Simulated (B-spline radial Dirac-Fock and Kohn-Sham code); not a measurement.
Scattering functions of Ca¹⁹⁺

System: Ca¹⁹⁺, configuration 1s1.

Input file task.json (cfg lists n, l and occupation; rrms is the nuclear radius in fm):

```json
{"items": [{
  "Z": 20,
  "q": 19,
  "cfg": [[1, 0, 1]],
  "A": 40,
  "rrms": 3.4776,
  "do": ["scatter"],
  "s": [0.0, 0.07, 0.08, 0.11, 0.13, 0.17, 0.21, 0.26, 0.33, 0.41, 0.52, 0.65, 0.81, 1.02, 1.28, 1.6, 2.01, 2.52, 3.16, 3.97, 4.97, 6.24, 7.82],
  "pz": [0, 0.1, 0.14, 0.21, 0.3, 0.43, 0.61, 0.88, 1.3, 1.8, 2.6, 3.7, 5.4, 7.7, 11.0, 16.0, 23.0, 33.0, 47.0, 68.0, 97.0],
  "hv_scatter": [1000, 2000, 8047.8, 10000, 20000, 200000, 500000, 1000000]
}]}
```

Command: `python xray_run.py task.json out`

Calculated with a radial atomic solver, using Dirac-Fock densities. f₀ is the Fourier transform of the spherical electron density, S the Waller-Hartree incoherent function, and s = sin θ/λ.

| s (Å⁻¹) | f₀ | S |
| --- | --- | --- |
| 0 | 1.000 | 0.000 |
| 0.07 | 1.000 | 0.001 |
| 0.08 | 1.000 | 0.001 |
| 0.11 | 0.999 | 0.001 |
| 0.13 | 0.999 | 0.002 |
| 0.17 | 0.998 | 0.003 |
| 0.21 | 0.998 | 0.005 |
| 0.26 | 0.996 | 0.007 |
| 0.33 | 0.994 | 0.012 |
| 0.41 | 0.991 | 0.018 |
| 0.52 | 0.985 | 0.029 |
| 0.65 | 0.977 | 0.045 |
| 0.81 | 0.965 | 0.069 |
| 1.02 | 0.946 | 0.106 |
| 1.28 | 0.916 | 0.160 |
| 1.6 | 0.874 | 0.237 |
| 2.01 | 0.811 | 0.342 |
| 2.52 | 0.727 | 0.472 |
| 3.16 | 0.618 | 0.618 |
| 3.97 | 0.490 | 0.760 |
| 4.97 | 0.358 | 0.872 |
| 6.24 | 0.236 | 0.944 |
| 7.82 | 0.142 | 0.980 |

f₀ starts at the number of electrons, 1, and has fallen to half at s ≈ 3.90 Å⁻¹. The sum of ⟨r²⟩ over the electrons is 0.007407 bohr².
